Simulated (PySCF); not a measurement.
Species: `C=C[C@@H]1C[C@H](C2CC2)CN1`. The columns A, B, C and D hold Mulliken, IAO, Hirshfeld and ESP-fitted charges (e) of one PBE0/pcSseg-1 density (PySCF), in a shuffled order. Coordinates in Å (GFN2-xTB); the density's dipole moment is (-1.13, -0.65, -0.31) D.

| atom | x | y | z | A | B | C | D |
| --- | --- | --- | --- | --- | --- | --- | --- |
| C1 | 3.485 | -0.257 | -1.348 | -0.302 | -0.136 | -0.328 | -0.109 |
| C2 | 2.676 | -0.971 | -0.588 | -0.354 | -0.208 | -0.138 | -0.041 |
| C3 | 1.686 | -0.416 | 0.386 | +0.412 | -0.074 | -0.016 | +0.015 |
| C4 | 0.293 | -1.091 | 0.275 | -0.290 | -0.074 | -0.287 | -0.080 |
| C5 | -0.706 | 0.005 | 0.692 | -0.056 | -0.307 | -0.127 | -0.027 |
| C6 | -1.709 | 0.302 | -0.399 | -0.023 | -0.253 | -0.130 | -0.041 |
| C7 | -2.959 | -0.516 | -0.512 | -0.315 | -0.173 | -0.298 | -0.093 |
| C8 | -3.035 | 0.909 | -0.053 | -0.317 | -0.181 | -0.300 | -0.094 |
| C9 | 0.204 | 1.231 | 0.973 | -0.188 | +0.048 | -0.160 | -0.031 |
| N10 | 1.447 | 1.014 | 0.256 | -0.673 | -0.449 | -0.416 | -0.171 |
| H11 | 3.497 | 0.819 | -1.305 | +0.131 | +0.119 | +0.151 | +0.042 |
| H12 | 4.178 | -0.720 | -2.030 | +0.162 | +0.115 | +0.151 | +0.045 |
| H13 | 2.693 | -2.053 | -0.630 | +0.171 | +0.102 | +0.143 | +0.046 |
| H14 | 2.071 | -0.578 | 1.404 | +0.068 | +0.141 | +0.140 | +0.039 |
| H15 | 0.226 | -1.976 | 0.904 | +0.072 | +0.118 | +0.137 | +0.037 |
| H16 | 0.111 | -1.394 | -0.758 | +0.093 | +0.117 | +0.133 | +0.031 |
| H17 | -1.245 | -0.278 | 1.598 | +0.125 | +0.093 | +0.125 | +0.036 |
| H18 | -1.253 | 0.626 | -1.329 | +0.126 | +0.103 | +0.131 | +0.040 |
| H19 | -3.332 | -0.761 | -1.495 | +0.135 | +0.126 | +0.148 | +0.045 |
| H20 | -3.123 | -1.294 | 0.219 | +0.138 | +0.122 | +0.144 | +0.045 |
| H21 | -3.459 | 1.643 | -0.721 | +0.139 | +0.126 | +0.148 | +0.045 |
| H22 | -3.250 | 1.096 | 0.988 | +0.126 | +0.122 | +0.144 | +0.044 |
| H23 | -0.260 | 2.171 | 0.676 | +0.121 | +0.116 | +0.141 | +0.043 |
| H24 | 0.443 | 1.281 | 2.040 | +0.131 | +0.113 | +0.133 | +0.035 |
| H25 | 1.311 | 1.232 | -0.729 | +0.368 | +0.174 | +0.230 | +0.098 |

Problem. Which column most likely holds the ESP-fitted charges?

Solution. A. Σ q r misses the density's dipole by 0.03 D (A), 0.32 D (B), 0.41 D (C), 0.87 D (D). Charges fitted to the outside potential are the only set here that is tied to the molecule's multipoles.

Problem. And the Hirshfeld charges?

Solution. D. The mean sizes are 0.055 e (D), 0.148 e (B), 0.176 e (C), 0.202 e (A), and Hirshfeld charges are commonly the smallest of these schemes.

As computed, A = ESP-fitted, B = Mulliken, C = IAO, D = Hirshfeld. Hydrogens on carbon: ESP-fitted +0.07 to +0.17, Mulliken +0.09 to +0.14, IAO +0.12 to +0.15, Hirshfeld +0.03 to +0.05 e.

The ESP scheme is a least-squares fit of atom-centred charges to the potential on four shells outside the van der Waals surface, with the total charge fixed. The IAO scheme projects the occupied orbitals on a minimal set of polarised atomic orbitals and counts the electrons in each atom's part of it.

The structure is a single GFN2-xTB conformer in the gas phase; no vibrational or solvent corrections.

Time and hardware: the PBE0/pcSseg-1 NMR shielding run behind this (25 atoms in its input) took 3.3 min of wall time on one thread (processor not recorded).
